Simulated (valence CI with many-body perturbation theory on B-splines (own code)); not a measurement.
**Energy levels of Og CV**

Computed by relativistic CI+MBPT: four valence electrons over a frozen Dirac-Fock core [Ne], a basis of 9 s, 9 p, 8 d, 6 f, 3 g, 1 h functions for each j, with the one-electron correlation potential Σ1, the two-electron term Σ2, the three-electron term Σ3, Breit, model QED; selected CI, second order for the rest, scaled by the run's own slope (own B-spline code, finite nucleus).

The last digits are not significant, and no measured levels were compared; by estimate large intervals hold to a few tenths of a per cent, small ones and those within an open d or f shell to about a per cent. The start configuration was taken from a lighter ion of the sequence.

Levels 1 to 44 of 44, with energies above the lowest level, (3s^2 3p1/2^2) J=0. "Leading %" is the weight of the configuration and term that name the level; weights of strongly mixed levels are sums over their largest components and can fall short, so below about 35 % the name and the second component can differ from the true leading terms, or belong to a minority configuration. In the jj column 3d3/2^4 stands for four electrons in 3d with j = 3/2. Lifetimes count E1, E2, E3, M1 and M2 decay at the calculated energies, and are blank where another channel may lead or the interval is too uncertain; long ones can be off by a factor of two.

```
No.  Configuration  Term  J  E (× 10³ cm⁻¹)  Leading %  Lifetime    Second component                    Leading jj
  1        3s2.3p2    3P  0            0.00         67               33 % 3s2.3p2 1S          3s^2 3p1/2^2 (100 %)
  2        3s2.3p2    3P  1           32853        100   3.07 ps                          3s^2 3p1/2 3p3/2 (100 %)
  3        3s2.3p2    1D  2           32954         66   15.6 ps     34 % 3s2.3p2 3P      3s^2 3p1/2 3p3/2 (100 %)
  4         3s.3p3   3P°  2           35493         49   14.2 ps     23 % 3s.3p3 5S°       3s 3p1/2^2 3p3/2 (99 %)
  5         3s.3p3   1P°  1           35842         26   10.9 fs     23 % 3s.3p3 3D°       3s 3p1/2^2 3p3/2 (80 %)
  6      3s2.3p.3d   3F°  2           36057         74   32.0 ps  20 % 3s2.3p.3d 1D°       3s^2 3p1/2 3d3/2 (99 %)
  7      3s2.3p.3d   3D°  1           36845         40   1.65 fs  26 % 3s2.3p.3d 1P°       3s^2 3p1/2 3d3/2 (80 %)
  8      3s.3p2.3d    3D  1           38787         49   7.74 ps   32 % 3s.3p2.3d 5F      3s 3p1/2^2 3d3/2 (100 %)
  9      3s.3p2.3d    3D  2           38911         30   3.80 ps   16 % 3s.3p2.3d 3F      3s 3p1/2^2 3d3/2 (100 %)
 10      3s2.3p.3d   3P°  2           41942         48    193 fs  35 % 3s2.3p.3d 3D°      3s^2 3p1/2 3d5/2 (100 %)
 11      3s2.3p.3d   3F°  3           41988         46    218 fs  32 % 3s2.3p.3d 1F°      3s^2 3p1/2 3d5/2 (100 %)
 12      3s.3p2.3d    3D  3           44591         40    218 fs   16 % 3s.3p2.3d 5D      3s 3p1/2^2 3d5/2 (100 %)
 13      3s.3p2.3d    3D  2           44832         27    195 fs   23 % 3s.3p2.3d 3F      3s 3p1/2^2 3d5/2 (100 %)
 14        3s2.3p2    3P  2           65995         66    678 fs     33 % 3s2.3p2 1D           3s^2 3p3/2^2 (99 %)
 15        3s2.3p2    1S  0           66294         66    802 fs     33 % 3s2.3p2 3P           3s^2 3p3/2^2 (99 %)
 16         3s.3p3   3D°  2           68179         50   14.8 fs     45 % 3s.3p3 5S°       3s 3p1/2 3p3/2^2 (96 %)
 17         3s.3p3   3D°  3           68464         97   19.6 fs                           3s 3p1/2 3p3/2^2 (97 %)
 18         3s.3p3   3P°  0           68601         84   11.0 fs  15 % 3s2.3p.3d 3P°       3s 3p1/2 3p3/2^2 (84 %)
 19         3s.3p3   1D°  2           68812         56   5.43 fs  14 % 3s2.3p.3d 3D°       3s 3p1/2 3p3/2^2 (72 %)
 20         3s.3p3   3P°  1           68850         27   6.95 fs     22 % 3s.3p3 3S°       3s 3p1/2 3p3/2^2 (79 %)
 21         3s.3p3   3P°  1           69025         34   2.40 fs     26 % 3s.3p3 3S°       3s 3p1/2 3p3/2^2 (99 %)
 22      3s2.3p.3d   3F°  3           69531         51   3.66 fs  38 % 3s2.3p.3d 1F°       3s^2 3p3/2 3d3/2 (97 %)
 23      3s2.3p.3d   3D°  2           69664         36   1.54 fs     21 % 3s.3p3 1D°       3s^2 3p3/2 3d3/2 (68 %)
 24      3s2.3p.3d   3P°  1           69676         42   1.89 fs  31 % 3s2.3p.3d 3D°       3s^2 3p3/2 3d3/2 (79 %)
 25      3s2.3p.3d   3P°  0           69693         84   2.36 fs     15 % 3s.3p3 3P°       3s^2 3p3/2 3d3/2 (84 %)
 26      3s.3p2.3d    5F  2           71202         32   38.9 fs   15 % 3s.3p2.3d 3F   3s 3p1/2 3p3/2 3d3/2 (82 %)
 27      3s.3p2.3d    5D  0           71292         75    157 fs   14 % 3s.3p2.3d 3P   3s 3p1/2 3p3/2 3d3/2 (96 %)
 28      3s.3p2.3d    5D  1           71322         47    113 fs   24 % 3s.3p2.3d 5F  3s 3p1/2 3p3/2 3d3/2 (100 %)
 29      3s.3p2.3d    5F  3           71403         38   94.4 fs   36 % 3s.3p2.3d 3F  3s 3p1/2 3p3/2 3d3/2 (100 %)
 30            3p4    3P  2           71576         37   7.22 fs         18 % 3p4 1D        3p1/2^2 3p3/2^2 (55 %)
 31      3s.3p2.3d    3G  4           71656         34   1.72 ps   24 % 3s.3p2.3d 1G  3s 3p1/2 3p3/2 3d3/2 (100 %)
 32            3p4    1S  0           71806         44   6.20 fs         23 % 3p4 3P        3p1/2^2 3p3/2^2 (67 %)
 33      3s.3p2.3d    3F  2           71870         54   6.06 fs    9 % 3s.3p2.3d 3P   3s 3p1/2 3p3/2 3d3/2 (88 %)
 34      3s.3p2.3d    3G  3           71996         30   2.97 fs   22 % 3s.3p2.3d 1F  3s 3p1/2 3p3/2 3d3/2 (100 %)
 35      3s.3p2.3d    3D  1           72093         39   2.70 fs   16 % 3s.3p2.3d 5F  3s 3p1/2 3p3/2 3d3/2 (100 %)
 36      3s.3p2.3d    3D  3           72123         29   3.11 fs   23 % 3s.3p2.3d 3F  3s 3p1/2 3p3/2 3d3/2 (100 %)
 37      3s.3p2.3d    3P  1           72146         30   3.11 fs   29 % 3s.3p2.3d 5P  3s 3p1/2 3p3/2 3d3/2 (100 %)
 38      3s.3p2.3d    3D  2           72202         27   2.04 fs   14 % 3s.3p2.3d 5P   3s 3p1/2 3p3/2 3d3/2 (86 %)
 39      3s.3p2.3d    3F  2           72556         19   1.55 fs     15 % 3s2.3d2 3F   3s 3p1/2 3p3/2 3d3/2 (64 %)
 40      3s.3p2.3d    3D  1           72603         33   1.46 fs   29 % 3s.3p2.3d 1P  3s 3p1/2 3p3/2 3d3/2 (100 %)
 41      3s.3p2.3d    3P  0           72670         37   1.75 fs     18 % 3s2.3d2 3P   3s 3p1/2 3p3/2 3d3/2 (46 %)
 42        3s2.3d2    3F  2           73244         44   1.08 fs     17 % 3s2.3d2 1D           3s^2 3d3/2^2 (64 %)
 43        3s2.3d2    3P  0           73638         43   1.01 fs     26 % 3s2.3d2 1S           3s^2 3d3/2^2 (69 %)
 44      3s.3p.3d2   5G°  2           74465         20   46.1 fs     13 % 3p3.3d 3D°       3s 3p1/2 3d3/2^2 (50 %)
```

The ionisation energy to 3s2.3p 2P°_1/2 of the next ion comes out as 22517 eV. All 44 levels together are meant to be complete up to 74523 × 10³ cm⁻¹.

Cost: the run behind this took 27 s of wall time on one thread of Arm Neoverse V2. The host was shared with other jobs, which can slow a run.
